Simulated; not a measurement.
The numbers below are computed, except where a source is named.
Problem. These are the eigenvalues of the occupied orbitals of an atom or ion with whole-number occupations (eV). Code: a radial shooting solver on a logarithmic mesh with Libxc functionals. Model: non-relativistic Kohn-Sham, BLYP, spin-unpolarised, spherical densities, point nucleus.

| orbital | eigenvalue |
|---|---|
| 1s | -142867.2 |
| 2s | -25649.76 |
| 2p | -24956.77 |
| 3s | -6841.293 |
| 3p | -6489.065 |
| 3d | -5830.210 |
| 4s | -1893.756 |
| 4p | -1721.393 |
| 4d | -1397.378 |
| 4f | -941.1729 |
| 5s | -446.7556 |
| 5p | -372.4928 |
| 5d | -238.0718 |
| 5f | -68.6391 |
| 6s | -67.3700 |
| 6p | -44.0405 |
| 6d | -9.1201 |
| 7s | -4.5763 |

Which element is it, and in what charge state? The configuration may be excited.

Solution. Z = 109, meitnerium, charge 0: Mt in [Rn] 5f14 6d7 7s2. The list shows which subshells hold electrons but not how many an open one holds; the 1s level, -5250.3 hartree, gives Z - s = 102.5 by -(Z - s)^2/2, which with screening narrows Z to a few neighbours, and the depths of the outer levels then fix element, charge and occupations together.

Run time: the calculation behind this took 0.13 s on one thread of Intel Xeon Platinum 8559C. The host was shared with other jobs, which can slow a run.
